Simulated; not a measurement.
Kinetic energies: the exact non-interacting value of the Kohn-Sham orbitals and orbital-free approximations, in hartree. Species: Lr2+ [Rn] 5f14 7s1; In2+ [Kr] 4d10 5s1. All-electron calculation, non-relativistic Kohn-Sham, PBE, spin-polarised, spherical densities, point nucleus. Program: a radial shooting solver on a logarithmic mesh with Libxc functionals. Every spin shell is full or empty, so the densities are truly spherical. Functionals are evaluated on that one density, not self-consistently.

\begin{tabular}{lrr}
functional & Lr2+ & In2+ \\ \hline
exact & 33556.3 & 5738.95 \\
Thomas-Fermi & 32133 & 5433.8 \\
von Weizsacker & 10907 & 2401.3 \\
APBEK & 33575 & 5746.5 \\
revAPBEK & 33615 & 5756.9 \\
Thakkar & 33275 & 5707.1 \\
LKT & 38415 & 6849.6 \\
PG1 & 37335 & 6612.0 \\
DePristo-Kress & 33491 & 5734.2 \\
Ernzerhof & 33406 & 5716.8 \\
\end{tabular}

Of two timed runs behind this, the shorter took 0.16 s of wall time and the longer 0.27 s, on one thread (processor not recorded).
